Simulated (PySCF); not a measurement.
Run record: geometry optimisation, `CCCN1CCCCC1` (1-propylpiperidine).

Computed with PBE0-D3(BJ)/def2-SVP geometry optimisation, gas phase (PySCF 2.14.0). Start geometry: GFN2-xTB. A driver script takes a list of jobs; this job's settings line and coordinates (Å) are shown.

Input:
```
{"job": {"xc": "PBE0", "basis": "def2-SVP", "d3": "d3bj", "grid": 1, "kind": "geom"}, "charge": 0, "multiplicity": 1}
C      3.735590    -0.003056     0.426604
C      2.278021    -0.360148     0.690515
C      1.349283     0.330986    -0.308310
N     -0.047107     0.231262     0.077997
C     -0.871602     1.226416    -0.584153
C     -2.282020     1.216688    -0.002961
C     -2.911903    -0.159838    -0.177098
C     -1.993204    -1.198773     0.454083
C     -0.594467    -1.094811    -0.145307
H      3.893410     1.067604     0.535843
H      4.020093    -0.289284    -0.584022
H      4.388939    -0.518481     1.126693
H      2.160475    -1.442921     0.628593
H      1.993033    -0.048328     1.696279
H      1.523617    -0.076561    -1.321574
H      1.607104     1.393655    -0.331294
H     -0.419630     2.209185    -0.424784
H     -0.923348     1.048412    -1.675709
H     -2.222561     1.455304     1.059868
H     -2.883758     1.982387    -0.495806
H     -3.898957    -0.188783     0.288412
H     -3.032992    -0.376510    -1.241645
H     -2.383400    -2.205954     0.296810
H     -1.925762    -1.018013     1.527758
H     -0.638315    -1.331359    -1.226474
H      0.058415    -1.826466     0.332979
```

Output:
```
step   0  E = -369.15108721  max force = 0.014409
step   1  E = -369.15355375  max force = 0.003078
step   2  E = -369.15361041  max force = 0.000530
step   3  E = -369.15361540  max force = 0.000167
optimisation converged
```

Energies in Eh; «max force» is the largest Cartesian gradient component in Eh/bohr.

Problem. How much energy does the optimisation release, in kJ/mol?

Solution. E(step 0) − E(last step) = 0.002528 Eh, which is 6.6 kJ/mol.

Summary of the converged run: final energy -369.15362 Eh after 3 steps; dipole 0.29 D.

Problem. Give the final coordinates.

Solution. 0.062 Å rms from the input after alignment:
```
atom  x, y, z in Å
C1     3.8809    0.0361    0.3750
C2     2.4255   -0.2806    0.6797
C3     1.4667    0.4193   -0.2739
N4     0.0717    0.2768    0.0777
C5    -0.7672    1.2642   -0.5691
C6    -2.1929    1.2156   -0.0415
C7    -2.7822   -0.1797   -0.2005
C8    -1.8514   -1.2102    0.4242
C9    -0.4376   -1.0653   -0.1184
H10    4.0846    1.1156    0.4613
H11    4.1524   -0.2678   -0.6489
H12    4.5607   -0.4853    1.0653
H13    2.2770   -1.3722    0.6378
H14    2.1675    0.0252    1.7071
H15    1.6645    0.0751   -1.3178
H16    1.7011    1.4974   -0.2663
H17   -0.3326    2.2610   -0.3912
H18   -0.7826    1.1192   -1.6773
H19   -2.1802    1.4909    1.0267
H20   -2.8069    1.9662   -0.5643
H21   -3.7875   -0.2352    0.2469
H22   -2.9036   -0.4035   -1.2759
H23   -2.2140   -2.2339    0.2389
H24   -1.8234   -1.0679    1.5178
H25   -0.4287   -1.3389   -1.2023
H26    0.2265   -1.7803    0.3887
```

Rough CPU time on one thread of a shared machine: about 5 min.
Labels such as C1 count atoms from 1, the log's own numbers from 0.

The PBE0-D3(BJ)/def2-SVP geometry optimisation behind this (26 atoms in its input) took 5.9 min on one thread (processor not recorded).
